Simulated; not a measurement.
Reactions of C₂H₈GeS (`CS[CH2][GeH3]`).

Computed with an electronic-structure code on PBE0-D4/def2-TZVP structures; ΔE is electronic, products minus reactants. CCSD(T)/CBS adds triple-zeta CCSD(T) − MP2 to the extrapolated MP2 energy (def2 sets, frozen cores). This one scheme is used for every species. DFT in def2-TZVPP. Open shells (•) are unrestricted, without spin–orbit coupling. For Ge outer-core shells are correlated without core-valence functions, which leaves a few kJ/mol of doubt a bond. Scalar relativity is left out up to krypton. Each species was taken in one conformer, which may not be the lowest.

```
                                               reaction  ωB97X-V (kJ/mol)  ωB97M-V (kJ/mol)
    `CS[CH2][GeH3]` + `CC#CS` → `CC#C[S][GeH3]` + `CSC`               -69               -68
                     `CS[CH2][GeH3]` → `CSC` + `[GeH2]`               155               142
                  `CS[CH2][GeH3]` + H₂S → `CSCS` + GeH₄                26                27
`CS[CH2][GeH3]` + `CB(C)N` → `CNB(C)C` + `S[CH2][GeH3]`                31                33
      `CS[CH2][GeH3]` + `O=CO` → `O=C[O][GeH3]` + `CSC`               -55               -52
        `CS[CH2][GeH3]` + `CBS` → `CB[S][GeH3]` + `CSC`               -60               -59
          `CS[CH2][GeH3]` + `BS` → `B[S][GeH3]` + `CSC`               -59               -58
               `CS[CH2][GeH3]` → `[CH2]SC`• + `[GeH3]`•               304               298
```

Give the CCSD(T)/CBS values in the same order. (Estimate.)

The program gave: -65, 154, 32, 33, -49, -57, -55, 313 kJ/mol.

Largest T1 diagnostic: 0.018, for `[CH2]SC`•.

Wall times of runs on species here (3 to 15 atoms): PBE0-D4/def2-TZVPP single point (19 runs), 0.25 to 5.5 s each; B97M-V/def2-TZVPP single point (17 runs), 0.55 to 16 s each; PBE0-D4/def2-TZVP relaxation (19 runs), 0.6 to 97 s each; PBE0-D4/def2-TZVP vibrational analysis (17 runs), 2.9 s to 3.7 min each. They ran on 2 to 4 threads of various AMD EPYC, Arm Neoverse and Intel Xeon processors (where recorded). Some hosts were shared, so the times are rough. The program was a development build.
